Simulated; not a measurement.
Input (CCSD(T,core; 1s of Na to Cl frozen)/cc-pwCVTZ):
A basis named .json is the Basis Set Exchange file of that set.

Input:
```yaml
crystal:
  periodic: [false, false, false]
  atoms:
    - {symbol: C, position_ang: [0.01856678, 0.00586762, 0.50929403]}
    - {symbol: Cl, position_ang: [0.82549883, -1.21861678, -0.10606132]}
    - {symbol: Cl, position_ang: [-0.83205181, 1.21654586, -0.07368951]}
basis:
  gaussian:
    orbitals: cc-pwCVTZ.json
total_charge: 1
magnetization: {spin_polarized: true, initial_magnetization: 1}
correlation: {method: ccsd_t, frozen_orbitals: {C: 0, Cl: 1}}
```

End of the output:

```
2 core orbitals not correlated
reference -26027.93279320 eV, -956.5088877837 hartree; 18, 17 occupied and 141, 142 virtual orbitals, 967 factors
second order -29.73903868 eV of doubles, -0.00000000 eV of singles
coupled cluster: 2.13 GiB planned
cycle   1  -30.41531324 eV  change    -4.2e0 eV  update   2.1e-2
cycle   2  -30.48119328 eV  change   -6.6e-2 eV  update   5.1e-3
cycle   3  -30.47939075 eV  change    1.8e-3 eV  update   3.2e-3
cycle   4  -30.48058579 eV  change   -1.2e-3 eV  update   1.5e-3
cycle   5  -30.48222161 eV  change   -1.6e-3 eV  update   7.5e-4
cycle   6  -30.48239633 eV  change   -1.7e-4 eV  update   2.5e-4
cycle   7  -30.48245700 eV  change   -6.1e-5 eV  update   1.0e-4
cycle   8  -30.48244567 eV  change    1.1e-5 eV  update   4.2e-5
cycle   9  -30.48241877 eV  change    2.7e-5 eV  update   1.7e-5
perturbative correction -0.95223337 eV, -0.0349939310 hartree
Total energy: -26059.36744535 eV, -957.6640899429 hartree
```
